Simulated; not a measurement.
`B[SiH](Cl)[SnH3]` + H–F → `[F][SnH3]` + `B[SiH2]Cl` at 700 K and 1 bar (cleavage of the Sn–Si bond).

Calculated with an electronic-structure code (gas phase, PBE0-D4/def2-TZVP geometries, no zero-point term in ΔE). CBS: MP2 limit from def2 TZ/QZ plus the TZ coupled-cluster correction, frozen cores. This one scheme is used for every species. Elements past krypton have def2 core potentials. For Sn outer-core shells are correlated without core-valence functions, which leaves a few kJ/mol of doubt a bond.

```json
{"species": "`B[SiH](Cl)[SnH3]`", "CCSD(T)/CBS energy (Eh)": "-991.28328", "H − E (kJ/mol)": "221.8", "S (J/(mol·K))": "519.1"}
{"species": "H–F", "CCSD(T)/CBS energy (Eh)": "-100.39570", "H − E (kJ/mol)": "45.2", "S (J/(mol·K))": "198.5"}
{"species": "`[F][SnH3]`", "CCSD(T)/CBS energy (Eh)": "-315.62493", "H − E (kJ/mol)": "99.6", "S (J/(mol·K))": "325.6"}
{"species": "`B[SiH2]Cl`", "CCSD(T)/CBS energy (Eh)": "-776.05948", "H − E (kJ/mol)": "156.8", "S (J/(mol·K))": "388.5"}
```

H − E and S are ideal-gas, rigid-rotor, harmonic terms from PBE0-D4/def2-TZVP, for one conformer and one mirror image of each species. 1 Eh = 2625.50 kJ/mol, R = 8.31446 J/(mol·K).

Task: By hand: ΔE, ΔH, ΔS and ΔG.

Result: ΔE = (-315.62493) + (-776.05948) − (-991.28328) − (-100.39570) = -0.00543 Eh = -14.3 kJ/mol. Δ(H − E) = 99.6 + 156.8 − 221.8 − 45.2 = -10.6, so ΔH = -24.9 kJ/mol. ΔS = 325.6 + 388.5 − 519.1 − 198.5 = -3.5 J/(mol·K). ΔG = -24.9 − 700 × (-3.5)/1000 = -22.4 kJ/mol.

Task: By hand: the equilibrium constant, and the temperature at which ΔG would vanish if ΔH and ΔS stayed fixed.

Result: log₁₀ K = −ΔG/(RT ln 10) = 1.7. ΔG = 0 at ΔH/ΔS = 7114 K, far beyond where these terms or the molecules hold.

The number of gas molecules stays the same, so ΔS is small and ΔH decides. A doubt of 5 kJ/mol in ΔE shifts log₁₀ K by 0.4 here. Other conformers and mirror images would add mixing entropy, several J/(mol·K) or more a flexible species. Modes under 60 cm⁻¹, often nearly free rotors, make the harmonic entropy too high. These are equilibria of isolated gas molecules and say nothing of rates. Largest T1 diagnostic: 0.014 (customary marks: 0.02 for closed shells, 0.045 for open ones).

Wall times of runs on species here (2 to 10 atoms): PBE0-D4/def2-TZVP relaxation (4 runs), 0.76 s to 3 min each; PBE0-D4/def2-TZVP vibrational analysis (4 runs), 1.2 s to 2 min each. They ran on 2 to 4 threads of Arm Neoverse V2 (where recorded). Some hosts were shared, so the times are rough. The program was a development build.
